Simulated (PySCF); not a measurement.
BiI$_{2}$ (SMILES [I][Bi][I]), doublet, geometry from GFN2-xTB (such geometries of metal compounds can be far from the true shape) (the spin is typed, not shown lowest) (core potentials on Bi, I).

The PySCF input:
```python
from pyscf import gto, scf, solvent

mol = gto.M(
    atom='''
Bi    0.796525    0.509743    0.434113
I    -0.895123    1.177838   -1.693606
I    -0.352265   -1.976115    1.013769
''',
    basis='def2-svp',
    ecp={'Bi': 'def2-svp', 'I': 'def2-svp'},
    charge=0,
    spin=1,
    verbose=4,
)

mf = scf.UHF(mol)
mf = mf.PCM()
mf.with_solvent.method = 'IEF-PCM'
mf.with_solvent.eps = 4.7113
mf.with_solvent.lebedev_order = 41
mf.kernel()
```

Problem. What does this run give for the total energy, Mulliken (on the basis functions themselves) charges in atom order, HOMO energy, nuclear repulsion energy, dipole moment, <S^2>?

Solution. 
| Item | Value |
|---|---|
| total energy | -806.963823 Ha |
| Mulliken (on the basis functions themselves) charges in atom order | Bi1 0.68, I2 -0.34, I3 -0.34 |
| HOMO energy | -8.30 eV |
| nuclear repulsion energy | 296.3059 Eh |
| dipole moment | 5.19 D |
| <S^2> | 0.765 |

These values belong to the state on which the SCF converged, which isn't shown to be the lowest.
